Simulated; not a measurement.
Isoelectronic series with 83 electrons, all held in the configuration [Hg] 6p3, which need not be the ground one along the series. Calculated with a radial shooting solver on a logarithmic mesh with Libxc functionals: Dirac Kohn-Sham, PBE, spin-unpolarised, spherical densities, finite nucleus; open shells are shared between the two j in proportion to 2j + 1; Fermi nuclear charge, rms radius of each element as measured or else 0.836 A^(1/3) + 0.57 fm. Total energies (hartree) and orbital eigenvalues (eV):

ion    E (hartree)      6p3/2      6p1/2      6s1/2
Ra5+   -25033.1879   -59.3177   -66.5504   -81.9727
Rf21+  -38555.9687  -407.1578  -453.7945  -491.4168
Cn29+  -46999.8125  -665.2689  -753.5546  -802.7124

Estimate the row of Cm13+.

Answer. E (hartree) -31293.8380; 6p3/2 -204.1548; 6p1/2 -225.7500; 6s1/2 -252.1182.

Cost: 4 timed runs behind this took 0.12 to 0.13 s of wall time each, on one thread (processor not recorded).
